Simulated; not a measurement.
The gradient vanishes at this geometry of [CH3]− (point group D3h).

```xyz
4

C      0.0000     0.0000     0.0000
H      1.0771     0.0000     0.0000
H     -0.5386     0.9328     0.0000
H     -0.5386    -0.9328     0.0000
```
Charge -1, spin multiplicity 1.

Question: Is this stationary point a minimum or a saddle point for Hartree-Fock/def2-TZVPD, restricted as run? Give the evidence from the Hessian.

Answer: First-order saddle, 865i cm⁻¹. Modes (cm⁻¹): 865i, 1472, 1472, 3190, 3311, 3311. The lowest imaginary mode moves mainly H2, H3, H4. Stepping along it and relaxing lowers the energy by 6.37 kcal/mol: the bonds are kept, in a shape that is pyramidal, angles summing to 318° (that point against this one: sorted bond angles differing by up to 14°), and the point group is then C3v (minimum).
